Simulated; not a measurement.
`OC1N[B]1[GeH3]`. Total charge 0; spin multiplicity 1. Correlated methods include outer-core shells of Ge, which these sets cover unevenly. Scalar relativity is left out up to krypton.

Z-matrix (Å, degrees):
```
C
N 1 1.445
B 1 1.565 2 53.2
O 1 1.395 2 118.3 3 113.9
H 1 1.087 2 116.2 3 -114.4
H 2 1.006 1 136.8 3 -178.6
Ge 3 2.037 1 155.3 2 173.2
H 4 0.960 1 109.4 2 -72.4
H 7 1.538 3 112.5 1 -173.2
H 7 1.538 3 110.3 1 65.6
H 7 1.539 3 109.9 1 -52.8
```

Question: Give the diagnostics of a CCSD(T)/def2-TZVPP run (frozen core). (An estimate is asked.)

Answer: The calculation gave: T1 = 0.0134, largest single amplitude 0.029, largest double 0.034, (T) share of the correlation energy 3.9 %, 10 CCSD cycles. The RHF solution is stable towards an unrestricted one. T1 lies under the customary mark of 0.02 for closed shells.
